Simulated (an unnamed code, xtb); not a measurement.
C4H9BeCl: which of two isomers lies lower

Structure X is `CC(C)[CH2][Be][Cl]`, a singlet and structure Y is `CCC[CH2][Be][Cl]`, a singlet. Both are isolated molecules in the gas phase, relaxed with B3LYP-D3(BJ)/def2-SVP; the shapes shown needn't be the lowest conformers.

X (Å):

```xyz
15

C    -1.3570    1.8442   -2.3707
C    -1.7421    1.8799   -0.8731
C    -0.6821    2.6148   -0.0450
C    -1.9853    0.4714   -0.3213
Be   -1.0808    3.3211   -3.1028
Cl   -0.7967    4.9249   -3.9127
H    -0.4443    1.2225   -2.4871
H    -2.1375    1.3019   -2.9405
H    -2.6897    2.4432   -0.7773
H    -0.9523    2.6517    1.0227
H    -0.5461    3.6556   -0.3872
H     0.2956    2.1089   -0.1242
H    -2.2960    0.4962    0.7365
H    -1.0650   -0.1344   -0.3869
H    -2.7688   -0.0521   -0.8922
```

Y (Å):

```xyz
15

C     1.8946    1.5747   -1.0387
C     0.9353    0.7212   -0.2116
C     1.6084   -0.0025    0.9573
C     0.6300   -0.8458    1.7991
Be   -0.2289   -2.0216    0.9744
Cl   -1.1547   -3.3219    0.1006
H     2.3671    2.3546   -0.4186
H     1.3781    2.0778   -1.8713
H     2.7038    0.9612   -1.4688
H     0.1166    1.3529    0.1786
H     0.4481   -0.0253   -0.8693
H     2.1160    0.7469    1.5928
H     2.4134   -0.6477    0.5599
H    -0.1011   -0.1722    2.2914
H     1.1729   -1.3281    2.6356
```

Runs give these differences E(Y) − E(X): GFN2-xTB +1.78 kcal/mol; HF/STO-3G +0.13 kcal/mol (at GFN2-xTB geometries); r2SCAN-D4/def2-SVP +1.53 kcal/mol (at GFN2-xTB geometries).

Q: Estimate E(Y) − E(X) at the level CCSD(T)/def2-SVP + ΔMP2/def2-TZVPP.

A: Too close to call at this level: CCSD(T)/def2-SVP + ΔMP2/def2-TZVPP gives E(Y) − E(X) = +1.81 kcal/mol.

The same difference at several levels:

| level | geometry | E(Y) − E(X) (kcal/mol) | departure from the last row (kcal/mol) | job, with rough time for the two |
| --- | --- | --- | --- | --- |
| GFN2-xTB | GFN2-xTB | +1.78 | −0.04 | optimisation |
| HF/STO-3G | GFN2-xTB | +0.13 | −1.68 | single point, 0.46 s |
| r2SCAN-D4/def2-SVP | GFN2-xTB | +1.53 | −0.29 | single point, 6.6 s |
| B3LYP-D3(BJ)/def2-SVP | B3LYP-D3(BJ)/def2-SVP | +1.21 | −0.60 | optimisation, 61 s |
| HF/def2-SVP | B3LYP-D3(BJ)/def2-SVP | +0.37 | −1.44 | part of the CCSD(T) run |
| MP2/def2-SVP | B3LYP-D3(BJ)/def2-SVP | +2.07 | +0.25 | part of the CCSD(T) run |
| CCSD(T)/def2-SVP | B3LYP-D3(BJ)/def2-SVP | +1.79 | −0.02 | single point |
| CCSD(T)/def2-SVP + ΔMP2/def2-TZVPP | B3LYP-D3(BJ)/def2-SVP | +1.81 |  | single point, 81 s |

As drawn, both hold the same kinds of bond in the same numbers. Structure X has 2 methyl groups, Y 1.

HF/STO-3G, HF/def2-SVP find them nearly level. The largest departure from CCSD(T)/def2-SVP + ΔMP2/def2-TZVPP is that of HF/STO-3G, 1.68 kcal/mol. The last row adds to CCSD(T) the change of the MP2 difference between the two basis sets, here +0.02 kcal/mol.

With harmonic frequencies from B3LYP-D3(BJ)/def2-SVP (ideal gas, rigid rotor, one conformer each, 400 K, 1 atm): the zero-point term adds +0.32 kcal/mol; ΔH is +2.09 and ΔG +1.68 kcal/mol.

The correlated steps freeze 9 core orbitals; the last core shell of Be is correlated, in a basis made for valence electrons. Codes used: unnamed code, xtb 6.7.1; the last row on 2 threads of Arm Neoverse V1 on a shared host.
